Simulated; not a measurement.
Reactions of C3H10Si2 (`C=C([SiH3])C[SiH3]`).

Gas-phase electronic energies from the program, PBE0-D4/def2-TZVP geometries. CCSD(T)/CBS adds triple-zeta CCSD(T) − MP2 to the extrapolated MP2 energy (def2 sets, frozen cores). This one scheme is used for every species. Functionals use def2-TZVPP. Elements past krypton have def2 core potentials. For Br, Se, Y outer-core shells are correlated without core-valence functions, which leaves a few kJ/mol of doubt a bond. Scalar relativity is left out up to krypton. One conformer a species, not always the lowest.

```tsv
reaction	r2SCAN-D4 (eV)	ωB97M-V (eV)	CCSD(T)/CBS(def2) (eV)
`C=C([SiH3])C[SiH3]` + `C[N](C)[Y]([OH])[OH]` → `C[N](C)[Y]([OH])[O][SiH3]` + `C=CC[SiH3]`	-1.22	-1.19	-1.22
`C=C([SiH3])C[SiH3]` + H₂ → `C=C(C)[SiH3]` + SiH₄	-0.26	-0.28	-0.27
`C=C([SiH3])C[SiH3]` + `C[O][AlH][Br]` → `[SiH3][O][AlH][Br]` + `C=C([SiH3])CC`	-1.69	-1.71	-1.77
`C=C([SiH3])C[SiH3]` + `O[SiH2][AlH][Cl]` → `O[SiH]([SiH3])[AlH][Cl]` + `C=CC[SiH3]`	-0.14	-0.04	-0.07
`C=C([SiH3])C[SiH3]` + `CC[SeH]` → `CC[Se][SiH3]` + `C=CC[SiH3]`	-0.67	-0.63	-0.66
`C=C([SiH3])C[SiH3]` + H–F → `C=C(F)[SiH3]` + `C[SiH3]`	0.24	0.29	0.46
`C=C([SiH3])C[SiH3]` + `COB(F)F` → `FB(F)O[SiH3]` + `C=C([SiH3])CC`	-1.44	-1.46	-1.51
`C=C([SiH3])C[SiH3]` + `NC(F)S` → `NC([SiH3])S` + `C=C(F)C[SiH3]`	0.12	0.10	0.12
`C=C([SiH3])C[SiH3]` + `CN(C)[SiH](O)O` → `CN([SiH3])[SiH](O)O` + `C=C([SiH3])CC`	-0.80	-0.83	-0.86
`C=C([SiH3])C[SiH3]` + `[SiH3]OCS` → `[SiH3]OCS[SiH3]` + `C=C(C)[SiH3]`	-0.66	-0.63	-0.64
```

Largest T1 diagnostic: 0.014, for `C[N](C)[Y]([OH])[OH]`.

Wall times of runs on species here (2 to 17 atoms): PBE0-D4/def2-TZVPP single point (26 runs), 0.05 to 8 s each on 2 to 4 threads, plus one NVIDIA H100 GPU for 4 of the runs; PBE0-D4/def2-TZVP vibrational analysis (21 runs), 0.15 s to 5.3 min each on 2 to 4 threads, plus one NVIDIA H100 GPU for one of the runs. They ran on various AMD EPYC, Arm Neoverse and Intel Xeon processors (where recorded). Some hosts and some GPUs were shared, so the times are rough. The program was a development build.
